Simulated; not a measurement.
`CCCCCCCCCCCCCC`, relaxed as a singlet with RKS PBE-D4/def2-SVP, starting from the GFN2-xTB geometry. Force threshold 0.03 eV/Å.

Start:

```xyz
44

C    -1.9309    5.2965   -4.1600
C    -2.2163    4.8887   -2.7197
C    -1.5408    3.5679   -2.3565
C    -1.8393    3.1515   -0.9179
C    -1.0821    1.8988   -0.4754
C    -1.5085    0.6391   -1.2282
C    -0.9360   -0.6438   -0.6236
C     0.5868   -0.7209   -0.7202
C     1.1421   -2.0927   -0.3379
C     0.9250   -2.4479    1.1312
C     1.6204   -3.7585    1.4920
C     1.3259   -4.2385    2.9139
C     1.7625   -3.2787    4.0223
C     3.2599   -2.9937    4.0204
H    -2.2889    4.5348   -4.8495
H    -2.4259    6.2352   -4.3986
H    -0.8618    5.4217   -4.3179
H    -1.8641    5.6715   -2.0437
H    -3.2954    4.7921   -2.5794
H    -1.8841    2.7931   -3.0441
H    -0.4605    3.6699   -2.4839
H    -2.9126    2.9821   -0.8056
H    -1.5662    3.9749   -0.2530
H    -1.2585    1.7444    0.5925
H    -0.0127    2.0662   -0.6131
H    -1.1944    0.7083   -2.2712
H    -2.5997    0.5751   -1.2127
H    -1.3642   -1.4994   -1.1528
H    -1.2434   -0.7120    0.4215
H     0.8836   -0.4981   -1.7487
H     1.0353    0.0356   -0.0740
H     2.2157   -2.1035   -0.5444
H     0.6798   -2.8568   -0.9673
H    -0.1425   -2.5438    1.3364
H     1.3150   -1.6382    1.7502
H     2.6975   -3.6467    1.3569
H     1.2872   -4.5340    0.7970
H     1.8278   -5.1979    3.0649
H     0.2510   -4.4114    3.0116
H     1.2127   -2.3403    3.9338
H     1.4911   -3.7243    4.9830
H     3.8231   -3.9242    4.0524
H     3.5322   -2.3976    4.8892
H     3.5543   -2.4445    3.1298
```

```json
{"step": "1", "energy (eV)": "-14977.3141", "largest force component (eV/Å)": "1.022", "SCF passes": "20"}
{"step": "2", "energy (eV)": "-14977.5675", "largest force component (eV/Å)": "0.254", "SCF passes": "18"}
{"step": "3", "energy (eV)": "-14977.5937", "largest force component (eV/Å)": "0.100", "SCF passes": "19"}
{"step": "4", "energy (eV)": "-14977.5950", "largest force component (eV/Å)": "0.005", "SCF passes": "19"}
```

Force components are those of the run's own axes.

End:

```
atom   x (Å)   y (Å)   z (Å)
  C1  -1.946   5.353  -4.199
  C2  -2.227   4.934  -2.756
  C3  -1.555   3.616  -2.359
  C4  -1.844   3.189  -0.916
  C5  -1.122   1.913  -0.462
  C6  -1.536   0.644  -1.217
  C7  -0.941  -0.655  -0.656
  C8   0.587  -0.752  -0.756
  C9   1.167  -2.112  -0.347
 C10   0.953  -2.489   1.123
 C11   1.623  -3.811   1.512
 C12   1.341  -4.276   2.949
 C13   1.784  -3.312   4.061
 C14   3.281  -2.996   4.066
 H15  -2.304   4.587  -4.919
 H16  -2.443   6.310  -4.456
 H17  -0.857   5.484  -4.377
 H18  -1.893   5.737  -2.061
 H19  -3.325   4.843  -2.599
 H20  -1.881   2.819  -3.064
 H21  -0.453   3.706  -2.501
 H22  -2.943   3.054  -0.788
 H23  -1.564   4.023  -0.235
 H24  -1.310   1.758   0.624
 H25  -0.024   2.068  -0.557
 H26  -1.256   0.734  -2.290
 H27  -2.647   0.568  -1.201
 H28  -1.387  -1.520  -1.196
 H29  -1.258  -0.767   0.405
 H30   0.889  -0.530  -1.804
 H31   1.057   0.042  -0.133
 H32   2.259  -2.118  -0.561
 H33   0.731  -2.907  -0.995
 H34  -0.136  -2.558   1.344
 H35   1.337  -1.664   1.764
 H36   2.721  -3.725   1.349
 H37   1.285  -4.605   0.810
 H38   1.838  -5.259   3.108
 H39   0.250  -4.468   3.056
 H40   1.206  -2.365   3.988
 H41   1.499  -3.754   5.041
 H42   3.889  -3.924   4.129
 H43   3.558  -2.358   4.929
 H44   3.596  -2.459   3.148
```

By distances, no bond broke or formed. The bond that changes most is C14–H42, from 1.09 to 1.11 Å (atoms count from 1).

No frequencies were taken in this run, so the end may be a saddle point.

Run time 15 s (2 threads of AMD EPYC 7R13 on a shared host and a share (18 GiB) of an NVIDIA H100 80GB HBM3).
